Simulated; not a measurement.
Calculation: frozen-core CCSD(T)/cc-pVTZ // PBE0-D3(BJ)/def2-TZVP.

Input:
```yaml
crystal:
  periodic: [false, false, false]
  atoms:
    - { symbol: C, position_ang: [-2.11762, -0.660206, 0.252201] }
    - { symbol: C, position_ang: [-0.966156, -0.222918, 0.754963] }
    - { symbol: Si, position_ang: [0.257063, 0.787424, -0.219128] }
    - { symbol: C, position_ang: [1.909637, -0.080183, -0.355449] }
    - { symbol: H, position_ang: [-2.412741, -0.439215, -0.770022] }
    - { symbol: H, position_ang: [-2.817722, -1.25419, 0.833532] }
    - { symbol: H, position_ang: [-0.73264, -0.479798, 1.788103] }
    - { symbol: H, position_ang: [-0.324465, 1.023578, -1.570327] }
    - { symbol: H, position_ang: [0.457025, 2.108122, 0.443567] }
    - { symbol: H, position_ang: [2.334206, -0.262231, 0.634822] }
    - { symbol: H, position_ang: [1.800253, -1.042828, -0.859655] }
    - { symbol: H, position_ang: [2.621848, 0.524783, -0.921225] }
basis:
  gaussian: { orbitals: cc-pVTZ }
correlation:
  method: ccsd_t
```

Output:

```
Functional definition: HF
1318 factors; integrals over basis functions are off by at most 1.1e-3 eV
mean field evaluation 1: about -11078.1141 eV, gradient 3.3e1 eV
mean field evaluation 2: about -11078.3390 eV, gradient 3.3e1 eV
mean field evaluation 4: about -11081.4355 eV, gradient 3.2e0 eV
mean field evaluation 8: about -11081.4766 eV, gradient 2.0e-1 eV
mean field evaluation 16: about -11080.7881 eV, gradient 1.2e1 eV
mean field -11081.47676863 eV, -407.2367599523 hartree, gradient 1.5e-6 eV, S^2 0.000000; 0 other end points of the search recorded, 0 dependent functions left out
8 core orbitals not correlated
reference -11081.47676863 eV, -407.2367599523 hartree; 12, 12 occupied and 216, 216 virtual orbitals, 1318 factors
second order -17.22320559 eV of doubles, -0.00000000 eV of singles
cycle   1  -18.05735276 eV  change   -8.3e-1 eV  update   8.8e-2
cycle   2  -18.55241225 eV  change   -5.0e-1 eV  update   2.8e-2
cycle   3  -18.62435141 eV  change   -7.2e-2 eV  update   1.1e-2
cycle   4  -18.62188359 eV  change    2.5e-3 eV  update   3.2e-3
cycle   5  -18.62221816 eV  change   -3.3e-4 eV  update   1.1e-3
cycle   6  -18.62226298 eV  change   -4.5e-5 eV  update   3.0e-4
cycle   7  -18.62224923 eV  change    1.4e-5 eV  update   9.8e-5
cycle   8  -18.62227307 eV  change   -2.4e-5 eV  update   3.2e-5
cycle   9  -18.62227107 eV  change    2.0e-6 eV  update   1.1e-5
perturbative correction -0.76383758 eV, -0.0280705135 hartree
Total energy: -11100.86287728 eV, -407.9491863050 hartree
```

Cost: around 4 core-minutes (rough).
